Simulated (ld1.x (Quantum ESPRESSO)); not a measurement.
# Debugging a pseudopotential input (Pa, ld1.x (Quantum ESPRESSO) 7.5)

Command:

```bash
ld1.x < Pa.in > Pa.out
```

Input:

```
&input
   title='Pa', zed=91., rel=1, dft='PBESOL', iswitch=3,
   config='[Rn] 5f2 6d1 7s1 7p0',
   nld=4, rlderiv=4.50, eminld=-6.0, emaxld=5.0, deld=0.02
 /
 &inputp
   pseudotype=2, tm=.true., lloc=0,
   nlcc=.false.,
   file_pseudopw='Pa.UPF', file_wfcaegen='ae.wfc', file_wfcncgen='nc.wfc', file_beta='beta', file_chi='chi'
 /
3
6P  2  1   6.00   0.00  2.95  2.95  0.0
6D  3  2   1.00   0.00  4.15  4.15  0.0
5F  4  3   2.00   0.00  1.40  1.40  0.0
6S  1  0   2.00   0.00  1.70  1.70  0.0
 &test
   configts(1)='5f2 6s2 6p6 6d1 7s1 7p0'
 /
```

This is an input that runs to its end, with one change: count of waves off by -1. The unchanged file is no sound one. A Bessel basis up to 400 Ry misses an occupied level by 0.71 Ry, so cutoffs and ghosts were not judged. The potential misses its own reference levels by up to 8.6 eV, so it is not fit for use.

**Question.** How does the run end?

**Answer.** The program refuses the input: "ld1_setup: mismatch between lloc and l of the wavefunction chosen for local potential".

```
Program LD1 v.7.5

 %%%%%%%%%%%%%%%%%%%%%%%%%%%%%%%%%%%%%%%%%%%%%%%%%%%%%%%%%%%%%%%%%%%%%%%%%%%%%%
     Error in routine ld1_setup (3):
     mismatch between lloc and l of the wavefunction chosen for local potential
 %%%%%%%%%%%%%%%%%%%%%%%%%%%%%%%%%%%%%%%%%%%%%%%%%%%%%%%%%%%%%%%%%%%%%%%%%%%%%%

     stopping ...
```
